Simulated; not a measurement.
nido-B6H10 (Et for H, site d on B) (C₂H₁₄B₆). Total charge 0; singlet. Geometry r2SCAN-D4/def2-SVP, basis def2-TZVP.

```
atom    x (Å)    y (Å)    z (Å)
  B1   0.2926   1.7814  -0.1927
  B2  -0.0589   0.6009  -1.4119
  B3  -1.6959   0.1583   0.8603
  B4  -1.3295  -0.5010  -0.7743
  B5  -0.0247   0.0525   0.2781
  B6  -0.6643   1.5247   1.1326
  C7   1.0895  -0.9189   0.8968
  C8   2.0082  -1.5644  -0.1408
  H9   1.3428   2.3505  -0.3192
 H10   0.5923   0.3307  -2.3817
 H11  -2.3192  -0.4619   1.6757
 H12  -1.5461  -1.6185  -1.1494
 H13   0.5922  -1.7024   1.4963
 H14   1.6968  -0.3445   1.6194
 H15   2.7583  -2.2254   0.3232
 H16   1.4359  -2.1702  -0.8638
 H17   2.5543  -0.8024  -0.7215
 H18  -0.5347   1.8447   2.2835
 H19  -0.4200   1.8965  -1.3253
 H20  -1.3545   0.2951  -1.8118
 H21  -2.4427  -0.0027  -0.2987
 H22  -1.9722   1.4769   0.8252
```

| run | HOMO (eV) | LUMO (eV) |
| --- | --- | --- |
| A | -6.27 | -2.00 |
| B | -9.81 | 1.03 |
| C | -6.45 | -1.78 |
| D | -6.56 | -1.83 |
| E | -7.30 | -1.10 |

LC-ωPBE has ω = 0.4 bohr⁻¹. Another isomer (singlet) lies 0.05 eV lower at PBE0-D4/def2-TZVP; other spin states weren't run for this one.

Task: The runs used B97M-V, LC-ωPBE, PBE, PBE0, r2SCAN. Estimate which is which.

Result: A PBE (0 % exact exchange); B LC-ωPBE (range-separated); C r2SCAN (0 % exact exchange); D B97M-V (0 % exact exchange); E PBE0 (25 % exact exchange). Exact exchange lowers occupied and raises empty levels; among semilocal functionals meta-GGAs tend to open the gap a little, and such runs are hard to tell apart. The gap grows from 4.27 eV (PBE) to 10.84 eV (LC-ωPBE).

Cost: 5 timed runs behind this (inputs of 22 atoms) took 5.5 to 21 s of wall time each (median 6.5 s), on 4 threads of Arm Neoverse V2. For example: LC-wPBE/def2-TZVP single point, 6.5 s; PBE0-D4/def2-TZVP single point, 6.5 s; r2SCAN-D4/def2-TZVP single point, 8.5 s; B97M-V/def2-TZVP single point, 21 s. The times give a sense of scale, and aren't a controlled comparison. The hosts were shared with other jobs. The program was a development build.
